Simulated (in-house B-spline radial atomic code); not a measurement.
Inner levels of seaborgium as electrons are removed. A shift is the extra binding of the orbital against the neutral atom ([Rn] 5f14 6d3/2(4) 7s2). The density at the nucleus is averaged over the nuclear charge. Computed with a B-spline radial code for spherical atoms: Dirac-Hartree-Fock, jj configuration that fills j = l - 1/2 first, finite nuclei.

For ions that NIST doesn't list, the configuration is carried over from the isoelectronic series.

A number in brackets counts the electrons of a j subshell.

```csv
ion,configuration,shift of 1s1/2 (eV),radius of 1s1/2 (bohr),Σ<r²> (bohr²),change of density at nucleus (bohr⁻³)
Sg82+,[Ar] 3d3/2(4) 3d5/2(2),6894.74,0.010875,0.23006,-214116
Sg83+,[Ar] 3d3/2(4) 3d5/2(1),7163.51,0.010875,0.214,-206833
Sg84+,[Ar] 3d3/2(4),?,?,?,?
Sg85+,[Ar] 3d3/2(3),7726.1,0.010875,0.18394,-190868
Sg86+,[Ar] 3d3/2(2),8020.27,0.010875,0.16991,-182165
Sg87+,[Ar] 3d3/2(1),8317.2,0.010875,0.15617,-173344
Sg88+,[Ne] 3s2 3p6,8616.9,0.010875,0.1427,-164405
Sg89+,[Ne] 3s2 3p1/2(2) 3p3/2(3),8915.18,0.010874,0.12469,-154321
Sg90+,[Ne] 3s2 3p1/2(2) 3p3/2(2),?,?,?,?
Sg91+,[Ne] 3s2 3p1/2(2) 3p3/2(1),9518.13,0.010872,0.089397,-133853
Sg92+,[Ne] 3s2 3p1/2(2),?,?,?,?
Sg93+,[Ne] 3s2 3p1/2(1),10211,0.010869,0.05944,-179963
Sg94+,[Ne] 3s2,10602.4,0.010866,0.046967,-237634
Sg95+,[Ne] 3s1,10943.2,0.010865,0.032811,-600039
Sg96+,[He] 2s2 2p6,11286.3,0.010864,0.018818,-967446
Sg97+,[He] 2s2 2p1/2(2) 2p3/2(3),11979.5,0.010861,0.016048,-944014
Sg98+,[He] 2s2 2p1/2(2) 2p3/2(2),12677.9,0.010857,0.013328,-920347
Sg99+,[He] 2s2 2p1/2(2) 2p3/2(1),13381.3,0.010853,0.010656,-896442
Sg100+,[He] 2s2 2p1/2(2),14089.9,0.010849,0.0080319,-872299
Sg101+,[He] 2s2 2p1/2(1),15104.1,0.010838,0.0064534,-1.06566e+06
Sg102+,[He] 2s2,16129,0.010827,0.0049139,-1.26549e+06
Sg103+,[He] 2s1,16927.1,0.010826,0.0026093,-2.64029e+06
Sg104+,1s2,17730.2,0.01082,0.00033677,-4.03601e+06
Sg105+,1s1,20182.1,0.010763,0.0001666,-1.06044e+07
```

Task: Fill in the row of Sg84+.

Result: shift of 1s1/2 (eV): 7434.69; radius of 1s1/2 (bohr): 0.010875; Σ<r²> (bohr²): 0.19825; change of density at nucleus (bohr⁻³): -199453.

Task: Fill in the row of Sg90+.

Result: shift of 1s1/2 (eV): 9215.59; radius of 1s1/2 (bohr): 0.010873; Σ<r²> (bohr²): 0.10693; change of density at nucleus (bohr⁻³): -144138.

Task: Fill in the row of Sg92+.

Result: shift of 1s1/2 (eV): 9822.79; radius of 1s1/2 (bohr): 0.010871; Σ<r²> (bohr²): 0.072103; change of density at nucleus (bohr⁻³): -123468.

Run times: 25 timed runs behind this needed 0.09 to 2.5 s of wall time each (median 0.23 s), on one thread (processor not recorded).
